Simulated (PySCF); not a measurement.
One ligand Y is varied and pulled off as a radical: Cd(F)1–Y. Gas-phase values, no solvent. One relaxed conformer stands for each flexible species; it need not be the lowest. Multiplicities are imposed; where one is given, others were not computed. Strings in code marks are SMILES.

The HOMO–LUMO gap from two functionals at the same geometries (BP86-D3(BJ)/def2-SVP), both in PySCF: PBE-D3(BJ)/def2-TZVP and TPSSh-D3(BJ)/def2-TZVP. 

| species | TPSSh-D3(BJ)/def2-TZVP (eV) |
|---|---|
| Y = Cl ([Cd(F)(Cl)]) | 5.56 |
| Y = F | 6.15 |
| Y = Br ([Cd(F)(Br)]) | 5.16 |
| Y = OH | 5.20 |
| Y = NH2 | 5.01 |
| Y = CH3 ([Cd(F)(CH3)]) | 6.56 |
| Y = N(CH3)2 | 3.70 |

Q: What does PBE-D3(BJ)/def2-TZVP give for each?

A: 
- Y = Cl ([Cd(F)(Cl)]): 4.38
- Y = F: 4.74
- Y = Br ([Cd(F)(Br)]): 4.06
- Y = OH: 3.94
- Y = NH2: 3.93
- Y = CH3 ([Cd(F)(CH3)]): 5.65
- Y = N(CH3)2: 2.64
Over these rows, drawn at random from the members with no instability flagged (it was tested for open shells, ions and some series alone), PBE minus TPSSh-D3(BJ): mean -1.15 eV, from -1.41 eV to -0.92 eV.
